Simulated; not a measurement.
Q: All-electron atom: the mendelevium ion Md91+ in [Ne]. Method: Dirac Kohn-Sham, PBE, spin-unpolarised, spherical densities, finite nucleus; Fermi nuclear charge, rms radius 5.89 fm (estimated from 0.836 A^(1/3) + 0.57 fm); computed with a radial shooting solver on a logarithmic mesh with Libxc functionals. Some entries of the table are withheld. Estimate them.

orbital,occ.,eigenvalue (Ry),<1/r> (bohr^-1)
1s1/2,2,-11471.27,(1)
2s1/2,2,-2786.991,(2)
2p1/2,2,-2735.161,38.48
2p3/2,4,-2267.937,25.83
3s1/2,0,-1144.821,(3)
3p1/2,0,-1127.199,14.99
3p3/2,0,-995.1640,11.43

A: 
(1) 1s1/2 <1/r> (bohr^-1): 146.5
(2) 2s1/2 <1/r> (bohr^-1): 38.45
(3) 3s1/2 <1/r> (bohr^-1): 15.05

Run time: the calculation behind this needed 0.04 s of wall time on one thread (processor not recorded).
